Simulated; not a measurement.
A nucleus of charge 102.4 with 102 electrons, 102 electrons, occupied as [Rn] 5f14 7s2. Method: Dirac Kohn-Sham, PBE, spin-unpolarised, spherical densities, finite nucleus; Fermi nuclear charge, rms radius 5.9 fm (estimated from 0.836 A^(1/3) + 0.57 fm); computed with a radial shooting solver on a logarithmic mesh with Libxc functionals.

Spin-orbit splittings of the eigenvalues, e(l+1/2) - e(l-1/2), with zeta = 2 splitting/(2l+1) and mean radii in bohr:

shell  occ.  splitting (eV)  zeta (eV)  <r> j=l-1/2  <r> j=l+1/2
2p        6            6622       4414      0.03776      0.04951
3p        6            1568       1045       0.1161       0.1371
3d       10           295.4      118.2       0.1174       0.1234
4p        6           430.1      286.7       0.2647       0.3043
4d       10           75.24      30.10       0.2973       0.3085
4f       14           21.20      6.056       0.2901       0.2954
5p        6           113.6      75.73       0.5567       0.6395
5d       10           16.65      6.659       0.6952       0.7232
5f       14           2.458     0.7023        1.011        1.053
6p        6           17.22      11.48        1.330        1.626

Cost: the calculation behind this needed 0.22 s (wall time) on one thread (processor not recorded).
